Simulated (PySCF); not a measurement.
Ga2(mu-NMe2)2(H)4 (C₄H₁₆Ga₂N₂), SMILES C[N]([GaH2])C.C[N]([GaH2])C (of the two monomers; the molecule is their bridged dimer), neutral, multiplicity 1. Atoms are numbered in the order given.

```xyz
24

Ga     1.4469     0.0000    -0.1092
Ga    -1.4469     0.0000    -0.1092
N      0.0000     1.4103     0.0618
C      0.0000     2.0803     1.3694
C      0.0000     2.4058    -1.0177
H     -0.8951     2.7180     1.4909
H      0.8951     2.7180     1.4909
H      0.0000     1.3388     2.1820
H      0.8932     3.0556    -0.9612
H     -0.8932     3.0556    -0.9612
H      0.0000     1.9062    -1.9969
H      1.9752     0.0000    -1.5835
H      2.3373     0.0000     1.1804
N      0.0000    -1.4103     0.0618
C      0.0000    -2.4058    -1.0177
C      0.0000    -2.0803     1.3694
H     -0.8932    -3.0556    -0.9612
H      0.8932    -3.0556    -0.9612
H      0.0000    -1.9062    -1.9969
H      0.8951    -2.7180     1.4909
H     -0.8951    -2.7180     1.4909
H      0.0000    -1.3388     2.1820
H     -1.9752     0.0000    -1.5835
H     -2.3373     0.0000     1.1804
```

Geometry optimised at r2SCAN-D4/def2-SVP. The isomer is the one that the SMILES or the coordinates give; other isomers of the formula were not compared.

Method: ωB97X/def2-SVP in PySCF.

Atomic charges (e):

| atom | Löwdin | meta-Löwdin |
|---|---|---|
| Ga1 | 0.09 | 0.30 |
| Ga2 | 0.09 | 0.30 |
| N3 | -0.13 | -0.33 |
| C4 | 0.04 | -0.17 |
| C5 | 0.04 | -0.17 |
| H6 | 0.02 | 0.09 |
| H7 | 0.02 | 0.09 |
| H8 | 0.03 | 0.10 |
| H9 | 0.02 | 0.09 |
| H10 | 0.02 | 0.09 |
| H11 | 0.04 | 0.11 |
| H12 | -0.10 | -0.10 |
| H13 | -0.10 | -0.10 |
| N14 | -0.13 | -0.33 |
| C15 | 0.04 | -0.17 |
| C16 | 0.04 | -0.17 |
| H17 | 0.02 | 0.09 |
| H18 | 0.02 | 0.09 |
| H19 | 0.04 | 0.11 |
| H20 | 0.02 | 0.09 |
| H21 | 0.02 | 0.09 |
| H22 | 0.03 | 0.10 |
| H23 | -0.10 | -0.10 |
| H24 | -0.10 | -0.10 |
